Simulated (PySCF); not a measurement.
C₄H₁₂Si, singlet, at a GFN2-xTB geometry; PySCF with BHANDHLYP/6-31G.

A correct input:

Here is a job for PySCF.
```python
from pyscf import gto, scf, dft

mol = gto.Mole()
mol.atom = '''
    Si   -0.565101    1.424939    0.190707
    C     0.136148   -0.343307   -0.045947
    C     0.264961   -1.043751    1.307484
    C    -0.795638   -1.163689   -0.939107
    C     1.516576   -0.278568   -0.701093
    H    -1.885474    1.341135    0.818520
    H    -0.680585    2.077752   -1.115071
    H     0.340419    2.193212    1.047648
    H     0.663546   -2.050929    1.180852
    H    -0.703539   -1.123144    1.797636
    H     0.935747   -0.495622    1.966380
    H    -1.786240   -1.245582   -0.495770
    H    -0.898885   -0.703091   -1.919787
    H    -0.403037   -2.171544   -1.078413
    H     1.461513    0.200474   -1.676814
    H     2.213444    0.285507   -0.084053
    H     1.922222   -1.281430   -0.839056
'''
mol.basis = '6-31g'
mol.charge = 0
mol.spin = 0
mol.verbose = 4
mol.build()

mf = dft.RKS(mol)
mf.xc = 'bhandhlyp'
mf.kernel()
```

It converges to -448.92383 Eh.

Edit:
```diff
 mf = dft.RKS(mol)
-mf.xc = 'bhandhlyp'
+mf.xc = '0.5*HF + B88, LYP'
 mf.kernel()
```

Question: What happens when this is run?

Answer: The exchange weights add up to more than one. The run ends without an error, but with the wrong result: -471.79765 Eh against -448.92383 Eh for the correct input (-22.87 Eh). Signs: functional in use 0.5*HF + B88, LYP in place of bhandhlyp.

Edit:
```diff
 mf = dft.RKS(mol)
-mf.xc = 'bhandhlyp'
+mf = mf.define_xc_('0.5*HF + 0.5*B88, LYP', xctype='GGA')
 mf.kernel()
```

Question: Predict the outcome of the edited job.

Answer: The hybrid was given through define_xc_ with an HF term. The run ends without an error, but the exact-exchange term is dropped: -426.45507 Eh against -448.92383 Eh for the correct input.

Edit:
```diff
 mf = dft.RKS(mol)
-mf.xc = 'bhandhlyp'
+mf.xc = '0.5*HF + 0.5*B88 + LYP'
 mf.kernel()
```

Question: What does the program do after this edit?

Answer: The text has no comma between exchange and correlation. The program stops before any SCF cycle: `KeyError: "LibXCFunctional: name 'LYP' not found."`.
